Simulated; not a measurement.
Species: C3H6O2, net charge 0, singlet state. 
Structure (B3LYP-D3(BJ)/def2-TZVP minimum search):
```xyz
11

C     -1.9343     0.0872     0.3554
C     -0.7544     0.3524    -0.5673
C      0.5650    -0.0805     0.0182
O      0.7311    -0.5879     1.0962
O      1.5915     0.1712    -0.8309
H     -1.8180     0.6163     1.3009
H     -2.0216    -0.9749     0.5833
H     -2.8622     0.4170    -0.1129
H     -0.8697    -0.1616    -1.5256
H     -0.6681     1.4140    -0.8150
H      2.4015    -0.1308    -0.3911
```
Charge 0, spin multiplicity 1.

CCSD(T) with the program in growing basis sets, 30 correlated electrons. Cores are frozen in the correlated levels unless marked. Open shells are spin-unrestricted. No spin-orbit coupling. Non-relativistic. Costs are ratios of core time to the smallest set, on shared machines of one kind, and rough; they hold the program's checks for lower states.

```
basis    functions  cost over smallest  E(corr) (Eh)  electronic atomisation energy (kcal/mol)
-------  ---------  ------------------  ------------  ----------------------------------------
cc-pVDZ        100                  1×       -0.8446                                    1016.2
cc-pVTZ        234                 10×             ?                                         ?
```

Question: What does the step to cc-pVTZ buy, and how does its cost grow by formal scaling?

Answer: Formally CCSD grows as o²v⁴ and (T) as o³v⁴; with o = 15 and v going from 80 to 214 both grow 51-fold in the last step, while integrals and the mean field grow more slowly. That step adds 197.2 mEh of correlation energy and 53.0 kcal/mol to the atomisation energy. Row: E(corr) (Eh) -1.0418, electronic atomisation energy (kcal/mol) 1069.2.
